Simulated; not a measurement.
Reactions of GeH7NSn, SMILES `[NH2][GeH2][SnH3]`.

Isolated molecules relaxed with PBE0-D4/def2-TZVP; ΔE leaves out vibrations. CCSD(T)/CBS is the MP2 limit (def2-TZVPP, def2-QZVPP) plus CCSD(T) − MP2 in def2-TZVPP, frozen cores. This one scheme is used for every species. DFT in def2-TZVPP. Elements past krypton have def2 core potentials. For Ge, Sn outer-core shells are correlated without core-valence functions, which leaves a few kJ/mol of doubt a bond. Scalar relativity is left out up to krypton. One conformer a species, not always the lowest.

```csv
reaction,PBE0-D4 (eV),ωB97X-V (eV),CCSD/CBS(def2) (eV),MP2/CBS(def2) (eV)
`[NH2][GeH2][SnH3]` + acetaldehyde → `C[C](=O)[SnH3]` + `[NH2][GeH3]`,0.75,0.71,0.76,0.76
`[NH2][GeH2][SnH3]` + `C=N` → `C=[N][GeH2][NH2]` + `[SnH4]`,0.37,0.27,0.37,0.35
`[NH2][GeH2][SnH3]` → `[NH2][GeH]` + `[SnH4]`,1.35,1.30,1.28,1.44
`[NH2][GeH2][SnH3]` + `[SiH3][AlH][Cl]` → `[SiH3][Al]([Cl])[SnH3]` + `[NH2][GeH3]`,-0.10,-0.05,-0.06,-0.04
`[NH2][GeH2][SnH3]` + H₂O → `[NH2][GeH2][OH]` + `[SnH4]`,0.17,0.01,0.14,0.19
`[NH2][GeH2][SnH3]` + H₂ → `[GeH3][SnH3]` + NH₃,-0.34,-0.31,-0.33,-0.22
`[NH2][GeH2][SnH3]` + H₂ → `[SnH4]` + `[NH2][GeH3]`,0.26,0.17,0.25,0.39
`[NH2][GeH2][SnH3]` + `FCS` → `[NH2][GeH2][S]CF` + `[SnH4]`,-0.18,-0.22,-0.12,-0.15
`[NH2][GeH2][SnH3]` + H₂O → `[OH][GeH2][SnH3]` + NH₃,-0.22,-0.25,-0.19,-0.17
`[NH2][GeH2][SnH3]` + H₂O → `[OH][SnH3]` + `[NH2][GeH3]`,0.41,0.24,0.33,0.36
```

(1) Give the CCSD(T)/CBS values in the same order. (Best estimate.)

Largest T1 diagnostic: 0.015, for `C[C](=O)[SnH3]`.

Results:

(1) Computed: 0.73, 0.36, 1.30, -0.06, 0.15, -0.29, 0.30, -0.14, -0.19, 0.34 eV.

Wall-clock times of runs on species here (2 to 11 atoms): PBE0-D4/def2-TZVPP single point (19 runs), 0.05 to 7.5 s each; PBE0-D4/def2-TZVP vibrational analysis (16 runs), 0.15 s to 2.4 min each. They ran on 2 to 4 threads of various AMD EPYC and Arm Neoverse processors (where recorded). Some hosts were shared with other jobs. The program was a development build.
